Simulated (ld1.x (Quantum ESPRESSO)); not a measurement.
Building the ultrasoft potential for chromium (Cr) (PW91, scalar-relativistic).

```
Element                 : Cr
Generator               : ld1.x (Quantum ESPRESSO) 7.5
Type                    : ultrasoft
Functional              : PW91
Relativity              : scalar-relativistic
Frozen core             : [Ne]
Valence charge          : 14
Reference configuration : 3s2 3p6 3d5 4s1 4p0
Partial waves           : 3s (bound): rcut 1.20, rcutus 1.25 bohr; 4s (bound): rcut 1.20, rcutus 1.25 bohr; 3p (bound): rcut 1.35, rcutus 1.45 bohr; 4p (bound, empty): rcut 1.35, rcutus 1.45 bohr; 3d (bound): rcut 1.30, rcutus 1.70 bohr; 3d channel at 1.15 Ry: rcut 1.30, rcutus 1.70 bohr
Local potential         : all-electron potential smoothed inside 1.30 bohr (lloc = -1)
Core correction         : none
Augmentation charge     : built from norm-conserving waves at rcut, not smoothed further
```

All-electron outer shells of the reference configuration (PW91, scalar-relativistic, ld1.x):

| shell | level (eV) | outermost node (bohr) | outermost maximum (bohr) |
| --- | --- | --- | --- |
| 2s | -667.29 | 0.09 | 0.24 |
| 2p | -561.01 | – | 0.20 |
| 3s | -73.98 | 0.36 | 0.78 |
| 3p | -45.47 | 0.33 | 0.80 |
| 4s | -4.05 | 1.12 | 2.74 |
| 3d | -2.97 | – | 0.84 |
| 4p | -1.03 | 1.25 | 3.89 |

Results:

* Configuration tests: test run stopped at test 1 of 7 (negative rho)
* Lowest eigenvalue of the overlap operator: -0.33 (p channel); it is negative, so in a basis up to 400 Ry S is not positive definite and the file is unfit for use

A Bessel basis up to 400 Ry misses an occupied level by 1.18 Ry, so cutoffs and ghosts were not judged. Its overlap operator is not positive definite in a basis up to 400 Ry (lowest eigenvalue p -0.33), so the file is unfit for use: the generalised eigenproblem breaks down once the basis is large enough, and its test numbers describe a broken file. The potential misses its own reference levels by up to 0.8 eV.

Generation and tests took about 2.5 s on one core of a shared server CPU.
